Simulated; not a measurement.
Results of a calculation; reference values are marked as such.
All-electron atom: neutral tin in [Kr] 4d10 5s2 5p2 (the NIST ground configuration).

Code: a radial shooting solver on a logarithmic mesh with Libxc functionals. Model: scalar-relativistic Kohn-Sham, exchange-only B88, spin-unpolarised, spherical densities, point nucleus.

Energy parts (eV):
part                   energy
total             -168038.514
kinetic            175515.924
electron-nucleus  -406455.206
Hartree             67331.395
exchange            -4430.627

Orbitals (lengths in bohr, moments of r in powers of bohr; r(max) is where P^2 peaks):
\begin{tabular}{lrrrrr}
orbital & occ. & eigenvalue (eV) & r(max) & <r^4> & <1/r> \\ \hline
1s & 2 & -29017.88 & 0.01877 & 3.405e-06 & 53.09 \\
2s & 2 & -4379.780 & 0.1061 & 0.0005923 & 12.11 \\
2p & 6 & -3931.942 & 0.08493 & 0.0004260 & 11.65 \\
3s & 2 & -844.0541 & 0.3076 & 0.02648 & 4.301 \\
3p & 6 & -697.7403 & 0.3009 & 0.02802 & 4.095 \\
3d & 10 & -472.4094 & 0.2510 & 0.02551 & 3.865 \\
4s & 2 & -132.7999 & 0.7453 & 0.8572 & 1.696 \\
4p & 6 & -88.5805 & 0.7880 & 1.253 & 1.539 \\
4d & 10 & -24.7830 & 0.8865 & 3.923 & 1.215 \\
5s & 2 & -9.7941 & 2.014 & 72.01 & 0.5369 \\
5p & 2 & -3.0267 & 2.575 & 331.6 & 0.3868 \\
\end{tabular}

The highest occupied level is 5p at -3.027 eV. The density falls to 0.001 e/bohr^3 at r = 4.77 bohr. For comparison, the ionisation energy in NIST's Atomic Spectra Database is 7.344 eV (measured). In exact Kohn-Sham theory the highest level is minus the ionisation energy, but local and semilocal functionals leave it too shallow, through self-interaction and a potential that decays too fast; potentials with the right tail come closer.

Beside tabulated values, note that spin-unpolarised runs miss the spin-polarisation part of the exchange energy of open shells.

The calculation behind this needed 0.11 s on one thread (processor not recorded).
